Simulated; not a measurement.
Ag+, 46 electrons, occupied as [Kr] 4d10.

All-electron calculation, non-relativistic Kohn-Sham, PBE, spin-polarised, spherical densities, point nucleus; relativity is left out, which matters for an element this heavy. Program: a radial shooting solver on a logarithmic mesh with Libxc functionals.

Energy parts (eV):
total: -141480.456
kinetic: 141420.862
electron-nucleus: -336588.537
Hartree: 57649.922
exchange-correlation: -3962.703

Orbitals (lengths in bohr, moments of r in powers of bohr; r(max) is where P^2 peaks):
| orbital | occ. | eigenvalue (eV) | r(max) | <r^4> | <r^2> |
|---|---|---|---|---|---|
| 1s | 2 | -24536.36 | 0.02144 | 4.986e-06 | 0.001404 |
| 2s | 2 | -3544.751 | 0.1191 | 0.0009151 | 0.02319 |
| 2p | 6 | -3299.104 | 0.09338 | 0.0006043 | 0.01753 |
| 3s | 2 | -653.2056 | 0.3446 | 0.04208 | 0.1660 |
| 3p | 6 | -554.2164 | 0.3312 | 0.04181 | 0.1615 |
| 3d | 10 | -371.2679 | 0.2742 | 0.03769 | 0.1421 |
| 4s | 2 | -95.7407 | 0.8491 | 1.540 | 1.009 |
| 4p | 6 | -64.7112 | 0.8886 | 2.227 | 1.183 |
| 4d | 10 | -15.8727 | 1.030 | 11.31 | 2.312 |

The highest occupied level is 4d at -15.873 eV. Virial ratio -V/T = 2.00042. The density falls to 0.001 e/bohr^3 at r = 3.57 bohr. Summed over all electrons, <r^2> = 35.12 bohr^2, which gives a Langevin (diamagnetic) susceptibility term of -27.8 x 10^-6 cm^3/mol. For comparison, the ionisation energy in NIST's Atomic Spectra Database is 21.484 eV (measured). In exact Kohn-Sham theory the highest level is minus the ionisation energy, but local and semilocal functionals leave it too shallow, through self-interaction and a potential that decays too fast; potentials with the right tail come closer. The electron density at the nucleus is 7.283e+04 e/bohr^3.

Run time: the calculation behind this took 0.24 s on one thread (processor not recorded).
